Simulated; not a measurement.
Excited configurations of Cf+: one electron is placed in a higher orbital outside [Rn] 5f10. The ground configuration is [Rn] 5f10 7s1. Calculated with a radial shooting solver on a logarithmic mesh with Libxc functionals: scalar-relativistic Kohn-Sham, PBE, spin-unpolarised, spherical densities, finite nucleus; Fermi nuclear charge, rms radius 5.84 fm (estimated from 0.836 A^(1/3) + 0.57 fm). Excitation = E - E(ground); binding = E(ion) - E, where the ion is the core of charge +2; n* = 2/sqrt(2 binding) in atomic units, and the quantum defect is n - n*.

outer orbital  excitation (eV)  binding (eV)     n*  quantum defect  eigenvalue (eV)  <r> (bohr)
6d                       2.948         9.356  2.412           3.588           -5.874       3.158
6f                       8.806         3.499  3.944           2.056           -2.486       8.738
7p                       4.277         8.027  2.604           4.396           -6.007       4.904
7d                       7.728         4.576  3.448           3.552           -3.444       7.830
7f                       9.946         2.358  4.804           2.196           -1.788       14.91

The Delta-SCF ionisation energy is 12.304 eV (NIST Atomic Spectra Database: 12.0 eV, semi-empirical). Self-interaction in the functional shifts the binding energies and quantum defects, so they are the method's values and not measured ones. Spin polarisation and multiplet splitting are left out, so open shells lie too high by an amount that depends on their filling. Spin-orbit splitting is averaged out at the scalar-relativistic level.

Beside tabulated values, note that spin-unpolarised runs miss the spin-polarisation part of the exchange energy of open shells, and scalar-relativistic runs lack spin-orbit coupling.

Time and hardware: 7 timed runs behind this needed 0.2 to 0.23 s of wall time each (median 0.23 s), on one thread (processor not recorded).
